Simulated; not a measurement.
Values are calculated unless marked as measured or tabulated.
Q: The mean radii <r> (bohr) of the occupied orbitals of an atom or ion are listed with their occupations. Level of theory: Dirac Kohn-Sham, PBE, spin-unpolarised, spherical densities, finite nucleus; Fermi nuclear charge, rms radius of each element as measured or else 0.836 A^(1/3) + 0.57 fm (a radial shooting solver on a logarithmic mesh with Libxc functionals).

orbital      occ.      <r>
1s1/2           2  0.01070
2s1/2           2  0.04394
2p1/2           2  0.03454
2p3/2           4  0.04705
3s1/2           2   0.1157
3p1/2           2   0.1074
3p3/2           4   0.1297
3d3/2           4   0.1108
3d5/2           6   0.1171
4s1/2           2   0.2487
4p1/2           2   0.2446
4p3/2           4   0.2859
4d3/2           4   0.2780
4d5/2           6   0.2894
4f5/2           6   0.2696
4f7/2           8   0.2749
5s1/2           2   0.4974
5p1/2           2   0.5080
5p3/2           4   0.5920
5d3/2           4   0.6345
5d5/2           6   0.6613
6s1/2           2    1.055
6p1/2           2    1.145
5f5/2           6   0.8209
6p3/2           4    1.397
5f7/2           8   0.8429
7s1/2           2    2.699
6d3/2         1.6    1.971
6d5/2         2.4    2.117
6f5/2    0.428571    17.09
6f7/2    0.571429    17.09

Name the element and its charge. Open shells, if any, are shared by 2j + 1.

A: Z = 107, bohrium, charge 0: Bh in [Rn] 5f14 6d4 7s2 6f1. The 1s radius gives Z: for a bare nucleus <r> = (2 gamma + 1)/(2Z) with gamma = sqrt(1 - (Z/c)^2), 0.01051 bohr for Z = 107, and screening makes it slightly larger (0.01070 here). The occupations add up to 107, and the charge is Z minus that.

The run behind this needed 0.32 s (wall time) on one thread (processor not recorded).
